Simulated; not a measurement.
Cl₃Si, charge +1, singlet, geometry from GFN2-xTB (a state made from the parent by changing its charge).

The program was given this input:
Input:
```yaml
crystal:
  periodic: [false, false, false]
  atoms:
    - {symbol: Cl, position_ang: [1.88651495, -0.44902000, -0.02617605]}
    - {symbol: Si, position_ang: [-0.00000000, -0.00000000, -0.00000000]}
    - {symbol: Cl, position_ang: [-1.33243554, -1.40915900, -0.01136841]}
    - {symbol: Cl, position_ang: [-0.55407941, 1.85817901, 0.03754447]}
basis:
  gaussian:
    orbitals: STO-3G
total_charge: 1
magnetization: {spin_polarized: false}
correlation: {method: ccsd_t, electrons: outside_noble_gas}
accuracy: high
```

**Question.** What does this run give for the total energy, T1 diagnostic, number of basis functions?

**Answer.** 
The total energy is -1649.2603 Eh. The T1 diagnostic is 0.014 and the number of basis functions is 36.
